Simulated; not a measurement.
A set of 12 reactions (ligand exchange), with CCSD(T)/CBS values in kJ/mol:

| reaction | ΔE |
| --- | --- |
| `BBO` + `BC(O)O` → `BOC(B)O` + `BO` | -146.3 |
| `C=C[SiH](F)OC` + NH₃ → `C=C[SiH](N)OC` + H–F | 86.9 |
| `CSB(C)O` + H₂S → `CB(O)S` + CH₃SH | 3.7 |
| `NCB(O)Cl` + CH₃SH → `CSB(O)Cl` + CH₃NH₂ | -72.3 |
| `CS[SiH2]O[SiH3]` + `[OH][In]([SH])[Cl]` → `[SiH3][O][In]([SH])[Cl]` + `CS[SiH2]O` | 2.8 |
| `C[O][Al]([OH])[SH]` + NH₃ → `[NH2][Al]([OH])[SH]` + CH₃OH | 41.1 |
| `CC[Si]F` + CH₃OH → `CO[Si]F` + `CC` | -178.9 |
| `C=C=C(O)[SiH2]S` + `[OH][AlH2]` → `[AlH2][O][SiH2]S` + `C=C=CO` | -113.4 |
| `[SiH3][SiH2]O[SiH2]S` + `NCF` → `FCN[SiH2][SiH3]` + `O[SiH2]S` | 60.9 |
| `[SiH3][SiH2]O[SiH2]S` + `O[SiH](O)S` → `O[SiH](O)S[SiH3]` + `[SiH3]O[SiH2]S` | -69.5 |
| `[SiH3][SiH2]O[SiH2]S` + CH₃OH → `CO[SiH2]S` + `O[SiH2][SiH3]` | 25.2 |
| `C[Si](C)(F)F` + `[OH][AlH2]` → `C[Si](F)(F)[O][AlH2]` + CH₄ | -142.5 |

Computed with an electronic-structure code on PBE0-D4/def2-TZVP structures; ΔE is electronic, products minus reactants. CCSD(T)/CBS adds triple-zeta CCSD(T) − MP2 to the extrapolated MP2 energy (def2 sets, frozen cores). This one scheme is used for every species. Functionals use def2-TZVPP. Elements past krypton have def2 core potentials. For In outer-core shells are correlated without core-valence functions, which leaves a few kJ/mol of doubt a bond. One conformer a species, not always the lowest. Close contacts that the SMILES don't draw, and that count in the energies: O···B 1.66 Å in `BC(O)O`; B···O 1.72 Å in `BOC(B)O`.

(1) Give the mean, mean absolute and largest difference (level minus CCSD(T)/CBS, kJ/mol) for: r2SCAN-D4, ωB97M-V, B2PLYP, PBE, r2SCAN, PBE0, HF/def2-TZVPP, SCS-MP2/def2-TZVPP, CCSD(T)/def2-TZVPP, MP2/def2-QZVPP, SCS-MP2/def2-QZVPP, HF/CBS(def2), MP2/CBS(def2), CCSD/CBS(def2). (Estimate.)

The largest T1 diagnostic in the set is 0.015, for `[OH][In]([SH])[Cl]` (customary mark 0.02).

CCSD(T)/CBS is a level of theory with its own doubt, and the functionals carry their triple-zeta basis error, so these figures describe this set and don't rank the functionals.

## Answers

(1) The calculation gave: 
```tsv
level	mean	mean absolute	largest
r2SCAN-D4	0.6	3.0	5.3
ωB97M-V	0.0	1.7	-3.9
B2PLYP	-1.6	3.0	-9.5
PBE	3.2	7.5	17.1
r2SCAN	0.2	3.3	6.2
PBE0	1.5	4.8	12.0
HF/def2-TZVPP	-5.2	10.5	-26.0
SCS-MP2/def2-TZVPP	-2.3	3.4	-7.7
CCSD(T)/def2-TZVPP	-0.1	1.1	2.3
MP2/def2-QZVPP	-2.3	3.0	-10.5
SCS-MP2/def2-QZVPP	-2.3	3.4	-9.2
HF/CBS(def2)	-5.4	11.4	-28.0
MP2/CBS(def2)	-2.2	3.0	-11.2
CCSD/CBS(def2)	-0.3	1.4	-4.6
```

Wall-clock times of runs on species here (2 to 15 atoms): PBE0-D4/def2-TZVPP single point (41 runs), 0.15 to 21 s each on 2 to 4 threads, plus one NVIDIA H100 GPU for 2 of the runs; wB97M-V/def2-TZVPP single point (41 runs), 0.55 to 26 s each on 2 to 4 threads, plus one NVIDIA H100 GPU for 2 of the runs; MP2/def2-QZVPP single point (30 runs), 4.4 to 39 s each on 2 to 4 threads, plus one NVIDIA H100 GPU for 3 of the runs; PBE0-D4/def2-TZVP vibrational analysis (31 runs), 1.2 s to 3.2 min each on 2 to 4 threads, plus one NVIDIA H100 GPU for one of the runs. They ran on various AMD EPYC, Arm Neoverse and Intel Xeon processors (where recorded). Some hosts and some GPUs were shared, so the times are rough. The program was a development build.
